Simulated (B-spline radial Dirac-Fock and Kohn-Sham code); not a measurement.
## Core and valence levels of Db⁹⁵⁺

System: the Db⁹⁵⁺ ion, configuration 1s2 2s2 2p6 (predicted ground configuration); nuclear rms radius 5.9599 fm (A = 268).

Level of theory: relaxed Dirac-Fock hole states (ΔSCF) with Breit and QED corrections and a finite nucleus; a radial finite-basis atomic code. Correlation and solid-state effects are left out. Energies are counted from the vacuum level.

All terms are in eV, carry their sign (relaxation lowers the binding energy) and add up to the binding energy; ⟨r⟩ is the mean radius of the orbital in the initial state.

```
subshell  −ε (Koopmans)  relaxation    Gaunt  retardation      QED  binding energy  ⟨r⟩ (bohr)
      1s       173120.4      -33.56  -796.36        68.12  -417.44        171941.2       0.011
      2s        42509.0       -3.85   -99.96         6.94   -78.72         42333.4       0.045
   2p1/2        41672.9       -6.97  -172.50        11.12   -13.92         41490.6       0.035
   2p3/2        33861.3       -3.13   -93.06        25.01   -13.09         33777.1       0.047
```

For the deepest level, K (1s), the Breit terms make up -0.424 % of the binding energy, QED -0.243 % and orbital relaxation -0.020 %.

Going to the tabulated ground configuration of the next ion removes an electron from L3 (2p3/2), computed at 33777.1 eV. NIST lists 33800 ± 400 eV as the ionisation energy of this species (theoretical), +22.93 eV from the computed value, within the stated uncertainty.
